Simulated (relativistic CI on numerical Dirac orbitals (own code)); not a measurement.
**Cf+: what numerical and physical settings do to a radial Dirac CI calculation**

Reference input:

```
atom Cf  Z=98  charge=1  electrons=97
nucleus A=251  rms_radius_fm=5.8435
hamiltonian dirac-coulomb  breit=on  qed=on  c_scale=1
orbitals kli  potential=per-configuration
slater_scale 1
correlation none
mixing on
grid step=0.0125 r_max=161.8
scf mixing=0.4 start=green max_iterations=150 tolerance=2e-08 node_fill=0.05
configurations
  [Rn] 5f10 7s
  [Rn] 5f9 7s2
  [Rn] 5f11
end
```

Computed lowest total energy -32977.99820 Ha, first excitation 1859.0 cm⁻¹, 46 SCF steps. Runs with settings changed; * marks those that are bad on purpose:

```csv
Changed,Outcome,Lowest level,ΔE (Ha),First excitation (cm⁻¹),SCF steps,Message
Breit term off,converged,5f¹⁰7s ⁶I17/2,-47.5,844.3,46,
"iteration limit 20, Breit term off, SCF tolerance 0.0001",converged,5f¹⁰7s ⁶I17/2,-47.5,844.3,35,
end of the grid at 242.7 bohr,converged,5f¹⁰7s ⁶I17/2,-7.28e-12,1859.0,46,
SCF tolerance 0.05 *,converged,5f¹⁰7s ⁶I17/2,0.0102,2049.6,17,
grid step 0.3 *,converged,5f⁹7s² ⁶H°15/2,-7.68,4027.0,47,orbitals of one symmetry overlap by 4.1e-02
```

With so few configurations and no correlation, terms lie too far apart (by 10 to 50 % near neutrality), their order can be wrong, and levels of other configurations are missing.
